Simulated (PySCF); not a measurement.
S4, SMILES [S](=S)[S]=S (connectivity only; charge and spin as stated), neutral, multiplicity 1. Heavy atoms are numbered as in [S:1]([S:2]=[S:3])=[S:4].

Geometry: ωB97X-D3(BJ)/def2-SVP. Other conformers were not sampled.

Computed with HF/def2-TZVPD in PySCF.

Mulliken values depend strongly on the basis, most of all with diffuse functions as here. ESP charges are fitted to the potential on shells at 1.4 to 2.0 van der Waals radii. Atomic charges (e), one atom of each kind:

| atom | IAO | Mulliken | meta-Löwdin | ESP fit |
|---|---|---|---|---|
| S1 | 0.27 | 0.20 | ? | 0.11 |
| S3 | -0.27 | -0.20 | ? | -0.11 |

Problem. What belongs in the gaps? (Estimate from the structure and the level; the computed values follow.)

Solution. 
- S1, meta-Löwdin: 0.24
- S3, meta-Löwdin: -0.24
